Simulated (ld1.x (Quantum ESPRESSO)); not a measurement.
# Transferability test, PAW potential for Mn

Mn (Z = 25), PAW, made with ld1.x (Quantum ESPRESSO) 7.5 (PBE, scalar-relativistic). Core [Ne], reference 3s2 3p6 3d5 4s2 4p0. Waves: 3s (bound): rcut 1.15, rcutus 1.25 bohr; 4s (bound): rcut 1.15, rcutus 1.25 bohr; 3p (bound): rcut 1.25, rcutus 1.40 bohr; 4p (bound, empty): rcut 1.25, rcutus 1.40 bohr; 3d (bound): rcut 1.05, rcutus 1.40 bohr; 3d channel at 3.4 Ry: rcut 1.05, rcutus 1.40 bohr. Local part: all-electron potential smoothed inside 1.00 bohr (lloc = -2). Core correction: Bessel-smoothed model core inside 1.10 bohr. Augmentation charge: BESSEL, radius 0.80 bohr.

Energies are relative to the spin-unpolarised reference configuration 3s2 3p6 3d5 4s2 4p0; without spin polarisation the order of configurations can differ from experiment. The frozen-core shift is the all-electron ΔE with the core orbitals held at their reference shape minus the fully relaxed ΔE.

Its overlap operator is not positive definite in a basis up to 400 Ry (lowest eigenvalue s -0.70), so the file is unfit for use: the generalised eigenproblem breaks down once the basis is large enough, and its test numbers describe a broken file.

```json
{"valence configuration": "3s2 3p6 3d5 4s1 4p0", "charge": "+1", "ΔE all-electron (eV)": "8.416", "error AE − PS (meV)": "-0.7", "frozen-core shift (meV)": "+0.8"}
{"valence configuration": "3s2 3p6 3d5 4s0 4p0", "charge": "+2", "ΔE all-electron (eV)": "24.015", "error AE − PS (meV)": "-2.0", "frozen-core shift (meV)": "+2.0"}
{"valence configuration": "3s2 3p6 3d4 4s0 4p0", "charge": "+3", "ΔE all-electron (eV)": "56.534", "error AE − PS (meV)": "-4.4", "frozen-core shift (meV)": "-0.9"}
{"valence configuration": "3s2 3p6 3d5.5 4s1.5 4p0", "charge": "0", "ΔE all-electron (eV)": "-0.482", "error AE − PS (meV)": "-1.5", "frozen-core shift (meV)": "+1.5"}
{"valence configuration": "3s2 3p6 3d4 4s2 4p1", "charge": "0", "ΔE all-electron (eV)": "7.801", "error AE − PS (meV)": "-5.3", "frozen-core shift (meV)": "-3.1"}
{"valence configuration": "3s2 3p6 3d3 4s0 4p0", "charge": "+4", "ΔE all-electron (eV)": "107.296", "error AE − PS (meV)": "-17", "frozen-core shift (meV)": "-4.1"}
{"valence configuration": "3s2 3p6 3d6 4s1 4p0", "charge": "0", "ΔE all-electron (eV)": "-0.358", "error AE − PS (meV)": "-3.4", "frozen-core shift (meV)": "+2.7"}
```

Levels in the configuration 3s2 3p6 3d5.5 4s1.5 4p0:

```csv
level,all-electron (eV),pseudo (eV)
3s,-83.543,-83.545
3p,-52.336,-52.336
3d,-4.891,-4.889
4s,-4.583,-4.583
```

A variational frozen-core shift is positive and of second order in the change. This column holds negative values, so the frozen-core run of ld1.x carries numerical noise or an error of first order here, and the column gives no more than the rough size of the effect.

The ghost test of this file was not conclusive.

Timing: the run behind this took 5.5 s on one thread (processor not recorded).
